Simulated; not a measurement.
Program: an electronic-structure code.

The input (input.yaml):

```yaml
crystal:
  periodic: [false, false, false]
  atoms:
    - { symbol: Ge, position_ang: [0.063731, 0.031236, -0.317182] }
    - { symbol: H, position_ang: [0.391281, -0.088516, 1.181939] }
    - { symbol: H, position_ang: [1.394526, 0.161504, -1.079386] }
    - { symbol: C, position_ang: [-1.038525, 1.631539, -0.630488] }
    - { symbol: H, position_ang: [-1.983217, 1.559818, -0.089871] }
    - { symbol: H, position_ang: [-0.513988, 2.525383, -0.289995] }
    - { symbol: H, position_ang: [-1.256742, 1.744209, -1.693308] }
    - { symbol: Ge, position_ang: [-1.089812, -2.012559, -1.053738] }
    - { symbol: H, position_ang: [-2.385598, -2.218249, -0.252161] }
    - { symbol: H, position_ang: [-1.45974, -1.915475, -2.542976] }
    - { symbol: H, position_ang: [-0.198058, -3.24782, -0.856574] }
    - { symbol: H, position_ang: [0.067943, 0.033029, 4.97234] }
magnetization:
  spin_polarized: true
  initial_magnetization: 1
basis:
  gaussian: { orbitals: def2-SVP }
hamiltonian:
  xc: hf
neb:
  order_check: false
  images: 5
  f_tol: 0.05
  max_iterations: 6
  final_atoms:
    - { symbol: Ge, position: [0.0975991, -0.007721, -0.80817485] }
    - { symbol: H, position: [0.34493574, 0.06406134, 4.16397405] }
    - { symbol: H, position: [1.32353489, 0.17570205, -1.72510553] }
    - { symbol: C, position: [-1.01825647, 1.62080504, -0.84394546] }
    - { symbol: H, position: [-1.87741361, 1.5118199, -0.18139352] }
    - { symbol: H, position: [-0.43518438, 2.48250938, -0.51706905] }
    - { symbol: H, position: [-1.3799098, 1.81291773, -1.85614463] }
    - { symbol: Ge, position: [-1.12933196, -2.06403059, -1.36369402] }
    - { symbol: H, position: [-2.24842522, -2.28917044, -0.33411141] }
    - { symbol: H, position: [-1.7706573, -1.99610507, -2.76189445] }
    - { symbol: H, position: [-0.17380064, -3.26635453, -1.32359516] }
    - { symbol: H, position: [0.25871065, 0.15966521, 4.89975404] }
  initial_path: idpp
```

Run as:

```bash
$ dft run input.yaml --threads 4 --pin off --max-ram 5120MiB --backend cpu --events-out ev --progress --plain --runs-dir out
```

Problem. Does this input run?

Solution. The program refused the input.

```
Error: 12 input errors — fix all and re-run
  1. invalid value for `neb.final_atoms`: atom 0 takes position alone, and under basis.gaussian position_ang alone
  2. invalid value for `neb.final_atoms`: atom 1 takes position alone, and under basis.gaussian position_ang alone
  3. invalid value for `neb.final_atoms`: atom 2 takes position alone, and under basis.gaussian position_ang alone
  4. invalid value for `neb.final_atoms`: atom 3 takes position alone, and under basis.gaussian position_ang alone
  5. invalid value for `neb.final_atoms`: atom 4 takes position alone, and under basis.gaussian position_ang alone
  6. invalid value for `neb.final_atoms`: atom 5 takes position alone, and under basis.gaussian position_ang alone
  7. invalid value for `neb.final_atoms`: atom 6 takes position alone, and under basis.gaussian position_ang alone
  8. invalid value for `neb.final_atoms`: atom 7 takes position alone, and under basis.gaussian position_ang alone
  9. invalid value for `neb.final_atoms`: atom 8 takes position alone, and under basis.gaussian position_ang alone
 10. invalid value for `neb.final_atoms`: atom 9 takes position alone, and under basis.gaussian position_ang alone
 11. invalid value for `neb.final_atoms`: atom 10 takes position alone, and under basis.gaussian position_ang alone
 12. invalid value for `neb.final_atoms`: atom 11 takes position alone, and under basis.gaussian position_ang alone
```

The run behind this (12 atoms in its input) lasted 0.04 s of wall time on 4 threads of AMD EPYC 7R43 (Zen 3). The host was shared, and the program was a development build.
